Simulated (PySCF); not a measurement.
Computed IR spectrum (relative IR intensity) of a molecule C2H5FO2Si. Coordinates come from a B3LYP-D3(BJ)/def2-SVP optimisation. Other conformers were not sampled. Calculation: B3LYP-D3(BJ)/def2-SVP (PySCF). Frequencies are harmonic and unscaled.

```csv
ν (cm⁻¹),relative intensity
409,6.9
588,2.1
635,18
653,15
909,100
944,7.5
947,11
966,14
1044,30
1077,95
1125,27
1160,24
1214,38
1388,4.5
2243,12
2254,34
2258,31
3016,31
3080,14
```

Task: Identify the compound among the candidates.
A. CC(=O)[Si@H](O)F
B. C[Si]1(F)OCO1
C. FC1([SiH3])OCO1
D. O=CO[SiH2]CF

Result: C, FC1([SiH3])OCO1
